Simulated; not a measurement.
Values are calculated unless marked as measured or tabulated.
U III, 90 electrons, occupied as [Rn] 5f4.

Code: a radial shooting solver on a logarithmic mesh with Libxc functionals. Model: scalar-relativistic Kohn-Sham, PBE, spin-polarised, spherical densities, finite nucleus; open shells are filled with parallel spins first (spin-orbit coupling, left out, can overturn this in heavy ions); Fermi nuclear charge, rms radius 5.8571 fm.

Energy parts (Ry):
| part | energy |
|---|---|
| total | -55921.6544 |
| kinetic | 65671.8909 |
| electron-nucleus | -141413.3230 |
| Hartree | 20763.0586 |
| exchange-correlation | -943.2810 |

Orbitals (lengths in bohr, moments of r in powers of bohr):
orbital  occ.  eigenvalue (Ry)      <r>   <1/r>
1s down     1        -8520.586  0.01366   122.5
1s up       1        -8520.586  0.01366   122.5
2s up       1        -1593.869  0.05733   28.89
2s down     1        -1593.869  0.05733   28.89
2p up       3        -1325.340  0.05340   24.15
2p down     3        -1325.340  0.05340   24.15
3s up       1        -402.9187   0.1479   10.65
3s down     1        -402.8957   0.1479   10.66
3p up       3        -328.3212   0.1521   9.319
3p down     3        -328.2973   0.1521   9.320
3d up       5        -263.3418   0.1383   8.647
3d down     5        -263.3234   0.1383   8.647
4s up       1        -103.1310   0.3203   4.649
4s down     1        -103.1159   0.3203   4.649
4p up       3        -78.74505   0.3449   4.093
4p down     3        -78.73263   0.3449   4.092
4d up       5        -54.11950   0.3580   3.697
4d down     5        -54.10606   0.3580   3.697
4f up       7        -28.01923   0.3546   3.353
4f down     7        -27.99737   0.3546   3.353
5s up       1        -23.41597   0.6682   2.092
5s down     1        -23.33901   0.6671   2.096
5p up       3        -15.90118   0.7528   1.803
5p down     3        -15.79574   0.7511   1.809
5d up       5         -7.97767   0.8873   1.490
5d down     5         -7.83954   0.8845   1.496
6s up       1         -4.32439    1.483  0.8863
6s down     1         -4.16354    1.491  0.8811
6p up       3         -2.55401    1.830  0.7035
6p down     3         -2.42280    1.851  0.6943
5f up       4         -1.03825    1.523  0.8873
5f down     0         -0.88976    1.578  0.8688

The highest occupied level is 5f up at -14.126 eV. Spin moment in Bohr magnetons: 4.

The calculation behind this took 0.22 s of wall time on one thread (processor not recorded).
